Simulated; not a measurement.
Values are calculated unless marked as measured or tabulated.
Pd3+, 43 electrons, occupied as [Kr] 4d7.

Code: a radial shooting solver on a logarithmic mesh with Libxc functionals. Model: scalar-relativistic Kohn-Sham, BLYP, spin-unpolarised, spherical densities, finite nucleus; Fermi nuclear charge, rms radius 4.5318 fm.

Energy parts (eV):
part                       energy
total                 -137254.454
kinetic                142372.288
electron-nucleus      -329892.587
Hartree                 54160.269
exchange-correlation    -3894.423

Orbitals (lengths in bohr, moments of r in powers of bohr; r(max) is where P^2 peaks; r(90%) holds 90 % of the orbital's charge):
orbital  occ.  eigenvalue (eV)   r(max)   <1/r>     <r^2>  r(90%)
1s          2        -24211.06  0.02066   48.24  0.001371  0.0571
2s          2        -3570.712   0.1168   10.94   0.02256   0.214
2p          6        -3206.068  0.09338   10.58   0.01776   0.196
3s          2        -677.5714   0.3418   3.826    0.1647   0.559
3p          6        -557.7350   0.3349   3.645    0.1666   0.570
3d         10        -367.3028   0.2822   3.419    0.1526   0.567
4s          2        -125.9332   0.8485   1.469    0.9941    1.36
4p          6         -91.2803   0.9045   1.324     1.197    1.51
4d          7         -41.5147    1.057   1.014     2.028    2.04
5s          0         -30.8583    2.164  0.5379     6.454    3.44
5p          0         -23.5267    2.519  0.4582     8.746    4.02

The highest occupied level is 4d at -41.515 eV. Summed over all electrons, <r^2> = 26.37 bohr^2, which gives a Langevin (diamagnetic) susceptibility term of -20.9 x 10^-6 cm^3/mol. The electron density at the nucleus is 1.361e+05 e/bohr^3 (large components only). The density falls to 0.001 e/bohr^3 at r = 3.14 bohr.

Timing: the run behind this took 0.21 s on one thread (processor not recorded).
